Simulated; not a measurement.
All-electron atom: V4+ in [Ne] 3s2 3p5.5 3d1 4s0.5 (fractional occupations, a model configuration).

All-electron calculation, non-relativistic Kohn-Sham, LDA (Slater exchange, VWN5 correlation), spin-unpolarised, spherical densities, point nucleus. Program: a radial shooting solver on a logarithmic mesh with Libxc functionals.

Energy parts (eV):
total: -25497.074
kinetic: 25464.954
electron-nucleus: -59361.216
Hartree: 9515.843
exchange-correlation: -1116.654

Orbitals (lengths in bohr, moments of r in powers of bohr; r(max) is where P^2 peaks):
| orbital | occ. | eigenvalue (eV) | <r^2> | r(max) |
|---|---|---|---|---|
| 1s | 2 | -5375.304 | 0.006054 | 0.04419 |
| 2s | 2 | -657.2012 | 0.1147 | 0.2587 |
| 2p | 6 | -565.2221 | 0.09334 | 0.2091 |
| 3s | 2 | -126.3127 | 0.9780 | 0.8132 |
| 3p | 5.5 | -100.6375 | 1.075 | 0.8251 |
| 3d | 1 | -59.8791 | 1.328 | 0.7963 |
| 4s | 0.5 | -40.7783 | 5.805 | 2.108 |
| 4p | 0 | -33.9311 | 7.005 | 2.308 |
| 5s | 0 | -19.5763 | 21.01 | 4.304 |

The highest occupied level is 4s at -40.778 eV. The electron density at the nucleus is 8149 e/bohr^3. Virial ratio -V/T = 2.00126.

Cost: the run behind this took 0.1 s (wall time) on one thread (processor not recorded).
